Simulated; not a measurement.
Computed with an electronic-structure code on PBE0-D4/def2-TZVP structures; ΔE is electronic, products minus reactants. CBS: MP2 limit from def2 TZ/QZ plus the TZ coupled-cluster correction, frozen cores. DFT in def2-TZVPP. For Ga outer-core shells are correlated without core-valence functions, which leaves a few kJ/mol of doubt a bond. Scalar relativity is left out up to krypton. One conformer a species, not always the lowest. Close contacts that the SMILES don't draw, and that count in the energies: Ga···F 2.19 Å in `FC[O][GaH][F]`.

Reaction (substitution at a C–Al bond): `C#[C][Al]([OH])[CH2]F` + `[OH][GaH][F]` → `FC[O][GaH][F]` + `C#[C][AlH][OH]`

| species | RPA@PBE/def2-TZVPP energy (Eh) |
| --- | --- |
| `C#[C][Al]([OH])[CH2]F` | -533.83704 |
| `[OH][GaH][F]` | -2099.89847 |
| `FC[O][GaH][F]` | -2238.44331 |
| `C#[C][AlH][OH]` | -395.29037 |

(1) Work out ΔE.

Largest T1 diagnostic among the species: 0.015.

## Answers

(1) ΔE = (-2238.44331) + (-395.29037) − (-533.83704) − (-2099.89847) = 0.00183 Eh = +4.8 kJ/mol. CCSD(T)/CBS gives +17.2 kJ/mol.

In def2-TZVPP, CCSD(T) changes the Hartree–Fock value by +8.8 kJ/mol (the triples alone add −1.5 kJ/mol) and MP2 changes it by +13.6 kJ/mol. From BLYP to BHLYP (50 % exact exchange), in def2-TZVPP and without D4, ΔE moves by −11.6 kJ/mol.

Wall-clock times of runs on species here (5 to 10 atoms): PBE0-D4/def2-TZVPP single point (4 runs), 1.6 to 3.9 s each; PBE0-D4/def2-TZVP vibrational analysis (4 runs), 46 s to 2.4 min each. They ran on 2 to 4 threads of various Arm Neoverse and Intel Xeon processors (where recorded). Some hosts were shared, so the times are rough. The program was a development build.
